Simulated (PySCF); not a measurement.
**A survey of ³¹P NMR shifts**

Calculated, not measured (PySCF): geometry: GFN2-xTB, σ from GIAO-PBE0/pcSseg-1. Gas phase, equivalent nuclei averaged, a single conformation, non-relativistic Hamiltonian.

Shieldings were converted by a linear fit to measured shifts: ³¹P: δ = 270.09 − 0.828σ (rms 18.1 ppm, 64 shifts vs H3PO4, solution or neat liquid). A few per cent of atoms miss by over 2 rms, more outside the fitted compound classes.

Match the shifts -21.5, -147.8, -222.9, -323.9 ppm to `C#C[Si@H](P)[Si](F)(F)F`, `CN=P1(C)CCOCC1`, `COC(=O)P=C=O`, `O=C[SiH2]P([SiH3])[SiH3]`.

Answers

-21.5: CN=P1(C)CCOCC1 (phosphorus bonded to 3 C, N, in a 6-membered ring); -147.8: COC(=O)P=C=O (phosphorus bonded to 2 C); -222.9: C#C[Si@H](P)[Si](F)(F)F (phosphorus bonded to Si, 2 H); -323.9: O=C[SiH2]P([SiH3])[SiH3] (phosphorus bonded to 3 Si).

Timing: 4 timed runs behind this (PBE0/pcSseg-1 NMR shielding; inputs of 10 to 23 atoms) took 14 to 49 s of wall time each, on one thread of Arm Neoverse N1 or Arm Neoverse V1 (where recorded). Some hosts were shared with other jobs.
